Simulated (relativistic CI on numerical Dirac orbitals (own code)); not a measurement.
Db³⁺ (6d2) in a crystal field

Calculated by Dirac-Coulomb-Breit CI, orbitals from a KLI potential per configuration, a model potential for QED, valence Slater integrals scaled by 0.8, one configuration in a parametric crystal field (own radial code).

Field parameters in Wybourne normalisation: D4h B²₀ = −7Ds, B⁴₀ = 21(Dq − Dt), B⁴₄ = 21√(5/14) Dq; Oh B⁴₀ = 21Dq, B⁴₄ = √(5/14) B⁴₀. The field is a parameter set, without covalency.

S and J are read from ⟨S²⟩ = S(S + 1) and ⟨J²⟩ = J(J + 1) of each level; they are not fictitious spins.

Oh, 10Dq = 27800 cm⁻¹, the lowest 10 levels:

| E (cm⁻¹) | Degeneracy | Irrep | S | J |
| --- | --- | --- | --- | --- |
| 0.0 | 2 | E | 0.95 | 2.49 |
| 421 | 3 | T2 | 0.94 | 2.57 |
| 5916 | 3 | T1 | 1.00 | 3.24 |
| 6702 | 1 | A1 | 0.93 | 3.32 |
| 11655 | 3 | T2 | 0.21 | 3.22 |
| 12214 | 2 | E | 0.18 | 3.10 |
| 22868 | 1 | A1 | 0.30 | 2.98 |
| 29010 | 1 | A2 | 1.00 | 3.00 |
| 30056 | 3 | T2 | 0.97 | 2.91 |
| 31331 | 3 | T1 | 0.97 | 3.33 |

Oh, 10Dq = 23350 cm⁻¹, the lowest 10 levels:

| E (cm⁻¹) | Degeneracy | Irrep | S | J |
| --- | --- | --- | --- | --- |
| 0.0 | 2 | E | 0.95 | 2.45 |
| 494 | 3 | T2 | 0.94 | 2.54 |
| 6137 | 3 | T1 | 1.00 | 3.24 |
| 7007 | 1 | A1 | 0.93 | 3.30 |
| 11701 | 3 | T2 | 0.26 | 3.21 |
| 12427 | 2 | E | 0.20 | 3.07 |
| 22607 | 1 | A1 | 0.38 | 3.00 |
| 24898 | 1 | A2 | 1.00 | 3.00 |
| 26086 | 3 | T2 | 0.96 | 2.88 |
| 27287 | 3 | T1 | 0.97 | 3.35 |

D4h, 10Dq = 35050, Ds = 1410, Dt = 230 cm⁻¹, the lowest 16 levels:

| E (cm⁻¹) | Degeneracy | Irrep | S | J |
| --- | --- | --- | --- | --- |
| 0.0 | 1 | A1 | 0.96 | 2.54 |
| 673 | 2 | E | 0.96 | 2.64 |
| 1797 | 1 | B1 | 0.91 | 2.58 |
| 2242 | 1 | B2 | 0.91 | 2.61 |
| 6674 | 2 | E | 0.99 | 3.21 |
| 7813 | 1 | A1 | 0.93 | 3.31 |
| 7826 | 1 | A2 | 1.00 | 3.26 |
| 10884 | 1 | B2 | 0.25 | 3.23 |
| 11391 | 1 | B1 | 0.24 | 3.09 |
| 13670 | 2 | E | 0.17 | 3.22 |
| 14278 | 1 | A1 | 0.16 | 3.15 |
| 24872 | 1 | A1 | 0.23 | 2.93 |
| 34730 | 1 | B1 | 1.00 | 2.95 |
| 35111 | 2 | E | 0.99 | 2.73 |
| 35485 | 1 | A2 | 1.00 | 2.49 |
| 35869 | 1 | A1 | 0.97 | 2.79 |

The free-ion ground term has S = 1. Every field shown keeps that spin.

Levels of this model without a field, named by their leading LS term (the scale mimics covalency, so terms lie below those of the real free ion): 3F_2 0, 3F_3 7652, 3P_0 10960, 3F_4 13205, 3P_2 13945, 3P_1 15595, 1G_4 22156, 3P_2 24045 cm⁻¹.
